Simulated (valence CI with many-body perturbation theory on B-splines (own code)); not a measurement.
# Sensitivity of CI+MBPT for Rn46+

Computed by configuration interaction combined with many-body perturbation theory (CI+MBPT): four valence electrons over a frozen Dirac-Fock core [Kr], radial functions for each j: 6 s, 6 p, 5 d, 5 f, 1 g, with the one-electron correlation potential Σ1 (screened to all orders), the two-electron term Σ2, the three-electron term Σ3, Breit, model QED; selected single and double excitations, second order for the rest (own B-spline code, finite nucleus).

The last digits are not significant, and no measured levels were compared; by estimate large intervals hold to a few tenths of a per cent, small ones and those within an open d or f shell to about a per cent. Only levels of the ground parity were solved; by the run's estimate the other parity begins above the list, which can be wrong where configurations are misplaced.

The reference run has the lowest level (4d3/2^4) J=0 and an ionisation energy of 2469.15 eV. Its largest variational space holds 9039 state functions.

Levels are named by their leading jj configuration (3d3/2^4 stands for four electrons in 3d with j = 3/2), which in mixed levels can hold well under half, so a name can repeat and another be missing. Letters in brackets count levels of one name in rising energy.

Changed runs:
A. Davidson tolerance 2e-05 → 0.0003; lowest core n in screening and Σ2 2 → 2
B. scale of Σ1 1 → 0
C. Davidson tolerance 2e-05 → 0.001
D. factor on the speed of light 1 → 0.9 (bad on purpose)

Excitation energies of the reference run in cm⁻¹, and shifts in cm⁻¹:

| Level | Reference | A | B | C | D |
| --- | --- | --- | --- | --- | --- |
| (4d3/2^3 4d5/2) J=1 | 292422 | 0 | -1117 | 0 | +79544 |
| (4d3/2^3 4d5/2) J=4 | 342522 | 0 | -1130 | 0 | +79180 |
| (4d3/2^3 4d5/2) J=2 | 352494 | 0 | -1152 | 0 | +81145 |
| (4d3/2^3 4d5/2) J=3 | 364698 | 0 | -1149 | 0 | +80594 |
| (4d3/2^2 4d5/2^2) J=0 [a] | 619783 | 0 | -2228 | 0 | +159032 |
| (4d3/2^2 4d5/2^2) J=2 [a] | 620191 | 0 | -2203 | 0 | +157479 |
| (4d3/2^2 4d5/2^2) J=4 [a] | 633813 | 0 | -2243 | 0 | +158992 |
| (4d3/2^2 4d5/2^2) J=3 [a] | 638578 | 0 | -2243 | 0 | +159276 |
| (4d3/2^2 4d5/2^2) J=5 | 656540 | 0 | -2243 | 0 | +158297 |
| (4d3/2^2 4d5/2^2) J=6 | 670937 | 0 | -2253 | 0 | +158147 |
| (4d3/2^2 4d5/2^2) J=1 | 673166 | 0 | -2251 | 0 | +159946 |
| (4d3/2^2 4d5/2^2) J=3 [b] | 685308 | 0 | -2235 | 0 | +158334 |
| Ionisation energy (eV) | 2469.15 | 0 | -2.97 | 0 | +6.28 |

No effect on these energies: A, C.

Cost: 5 timed runs behind this took 54 to 56 s of wall time each (median 55 s), on one thread of Arm Neoverse N1. The hosts were shared with other jobs, which can slow a run.
